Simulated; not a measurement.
Results of a calculation; reference values are marked as such.
Species: the protactinium ion Pa38+. Configuration: [Kr] 4d10 4f7 (the NIST ground configuration).

Code: a radial shooting solver on a logarithmic mesh with Libxc functionals. Model: scalar-relativistic Kohn-Sham, PBE, spin-polarised, spherical densities, point nucleus; open shells are filled with parallel spins first (spin-orbit coupling, left out, can overturn this in heavy ions).

Energy parts (hartree):
part                       energy
total                 -26399.9440
kinetic                31075.8483
electron-nucleus      -63929.6372
Hartree                 6859.3832
exchange-correlation    -405.5383

Orbitals (lengths in bohr, moments of r in powers of bohr; <r^-3> diverges for s and p1/2):
orbital  occ.  eigenvalue (hartree)  <r^-3>      <r>
1s down     1             -4207.835       -  0.01386
1s up       1             -4207.834       -  0.01386
2s up       1             -826.4000       -  0.05820
2s down     1             -826.3857       -  0.05820
2p up       3             -697.4695   45400  0.05411
2p down     3             -697.4568   45410  0.05411
3s up       1             -246.7601       -   0.1498
3s down     1             -246.3778       -   0.1496
3p up       3             -210.8135   11050   0.1537
3p down     3             -210.4094   11080   0.1535
3d up       5             -179.4002    1239   0.1396
3d down     5             -179.0891    1243   0.1394
4s up       1             -97.76972       -   0.3149
4s down     1             -97.22447       -   0.3154
4p up       3             -85.43055    3216   0.3342
4p down     3             -84.92566    3193   0.3349
4d up       5             -73.23321   342.8   0.3389
4d down     5             -72.73044   339.7   0.3398
4f up       7             -60.97347   81.81   0.3198
4f down     0             -60.38296   81.34   0.3211
5s up       0             -50.99016       -   0.5754
5s down     0             -50.74585       -   0.5772
5p up       0             -45.98785    1198   0.6130
5p down     0             -45.77179    1186   0.6149

The highest occupied level is 4f up at -1659.2 eV. For comparison, the ionisation energy in NIST's Atomic Spectra Database is 1670 eV (theoretical). In exact Kohn-Sham theory the highest level is minus the ionisation energy, but local and semilocal functionals leave it too shallow, through self-interaction and a potential that decays too fast; potentials with the right tail come closer.

The calculation behind this needed 0.31 s (wall time) on one thread (processor not recorded).
